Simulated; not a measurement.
Reactions of Cl$_{2}$H$_{2}$O$_{2}$Ti, SMILES `[OH][Ti]([OH])([Cl])[Cl]`.

Computed with an electronic-structure code on PBE0-D4/def2-TZVP structures; ΔE is electronic, products minus reactants. CCSD(T)/CBS is the MP2 limit (def2-TZVPP, def2-QZVPP) plus CCSD(T) − MP2 in def2-TZVPP, frozen cores. This one scheme is used for every species. Double bonds are as drawn, so ΔE can hold a change between cis and trans. Functionals use def2-TZVPP. For Ge, Ti outer-core shells are correlated without core-valence functions, which leaves a few kJ/mol of doubt a bond. Scalar relativity is left out up to krypton. One conformer a species, not always the lowest.

| reaction | CCSD(T)/CBS(def2) (eV) |
| --- | --- |
| `[OH][Ti]([OH])([Cl])[Cl]` + `C[S][Ge][NH2]` → `C[S][Ti]([OH])([Cl])[Cl]` + `[NH2][Ge][OH]` | 0.39 |
| `[OH][Ti]([OH])([Cl])[Cl]` + `CC1=CC(C(F)(F)F)=[O+][Ti-]([Cl])([Cl])([Cl])[O]1` → `CC1=CC(C(F)(F)F)=[O+][Ti-]([OH])([Cl])([Cl])[O]1` + `[OH][Ti]([Cl])([Cl])[Cl]` | -0.05 |
| `[OH][Ti]([OH])([Cl])[Cl]` + HCl → `[OH][Ti]([Cl])([Cl])[Cl]` + H₂O | -0.26 |
| `[OH][Ti]([OH])([Cl])[Cl]` + H₂S → `[OH][Ti]([SH])([Cl])[Cl]` + H₂O | ? |
| `[OH][Ti]([OH])([Cl])[Cl]` + H–F → `[OH][Ti]([OH])([F])[Cl]` + HCl | -0.08 |
| `[OH][Ti]([OH])([Cl])[Cl]` + NH₃ → `[NH2][Ti]([OH])([Cl])[Cl]` + H₂O | ? |
| `[OH][Ti]([OH])([Cl])[Cl]` + `CO/C=C/Cl` → `[OH][Ti]([Cl])([Cl])[Cl]` + `CO/C=C/O` | -0.05 |
| `[OH][Ti]([OH])([Cl])[Cl]` + NH₃ → `[NH2][Ti]([OH])([OH])[Cl]` + HCl | 0.83 |
| `[OH][Ti]([OH])([Cl])[Cl]` + H–F → `[OH][Ti]([F])([Cl])[Cl]` + H₂O | ? |
| `[OH][Ti]([OH])([Cl])[Cl]` + CH₃SH → `C[S][Ti]([OH])([Cl])[Cl]` + H₂O | 0.16 |

(1) Fill in the missing values. (An estimate is asked.)

Largest T1 diagnostic: 0.026, for `[OH][Ti]([SH])([Cl])[Cl]`, so its coupled-cluster energy is less sure.

Results:

(1) The program gave: `[OH][Ti]([OH])([Cl])[Cl]` + H₂S → `[OH][Ti]([SH])([Cl])[Cl]` + H₂O: +0.25 eV; `[OH][Ti]([OH])([Cl])[Cl]` + NH₃ → `[NH2][Ti]([OH])([Cl])[Cl]` + H₂O: +0.45 eV; `[OH][Ti]([OH])([Cl])[Cl]` + H–F → `[OH][Ti]([F])([Cl])[Cl]` + H₂O: -0.34 eV.

Wall-clock times of runs on species here (2 to 19 atoms): PBE0-D4/def2-TZVPP single point (20 runs), 0.15 to 6.5 s each on 2 to 11 threads, plus one NVIDIA H100 GPU for 3 of the runs; PBE0-D4/def2-TZVP vibrational analysis (14 runs), 0.8 s to 2.2 min each on 2 to 4 threads, plus one NVIDIA H100 GPU for one of the runs. They ran on various AMD EPYC, Arm Neoverse and Intel Xeon processors (where recorded). Some hosts and some GPUs were shared, so the times are rough. The program was a development build.
